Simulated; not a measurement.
Reaction (ligand exchange at the Si–C bond): `BC[SiH](O)F` + HI → `O[SiH](F)I` + `BC`

Gas-phase electronic energies from the program, PBE0-D4/def2-TZVP geometries. CCSD(T)/CBS adds triple-zeta CCSD(T) − MP2 to the extrapolated MP2 energy (def2 sets, frozen cores). This one scheme is used for every species. Functionals use def2-TZVPP. def2 core potentials past Kr. For I outer-core shells are correlated without core-valence functions, which leaves a few kJ/mol of doubt a bond. Each species was taken in one conformer, which may not be the lowest.

```
             level  ΔE (eV)
           BLYP-D4    -0.67
           ωB97X-V    -0.67
            r2SCAN    -0.70
RPA@PBE/def2-TZVPP    -0.55
```

Question: What does CCSD(T)/CBS give? (Best estimate.)

Answer: The calculation gave: -0.69 eV. The listed levels differ from it by 0.02, 0.02, -0.01, 0.14 eV.

Question: What do rigid-rotor, harmonic-oscillator terms from PBE0-D4/def2-TZVP frequencies (298.15 K, 1 bar) make of the CCSD(T)/CBS value? (An estimate is asked.)

Answer: Computed: ΔZPE = +0.09 eV, ΔH = -0.61 eV, ΔS = 20 J/(mol·K), ΔG = -0.67 eV.

Largest T1 diagnostic among the species: 0.012.

In def2-TZVPP, CCSD(T) changes the Hartree–Fock value by +0.15 eV (the triples alone add +0.01 eV) and MP2 changes it by +0.06 eV. At CCSD(T), def2-SVP lies +0.15 eV from the extrapolated value and def2-TZVPP +0.09 eV.

CCSD(T)/CBS has its own doubt, a few kJ/mol and more with outer-core shells, so smaller differences from it don't rank the levels.

Wall-clock times of runs on species here (2 to 11 atoms): PBE0-D4/def2-TZVPP single point (4 runs), 0.35 to 3 s each; CCSD(T)/def2-SVP single point (4 runs), 0.35 to 4.7 s each; PBE0-D4/def2-TZVP relaxation (4 runs), 2 to 54 s each; PBE0-D4/def2-TZVP vibrational analysis (4 runs), 3.6 s to 2.2 min each. They ran on 2 to 4 threads of Arm Neoverse V1 (where recorded). Some hosts were shared with other jobs. The program was a development build.
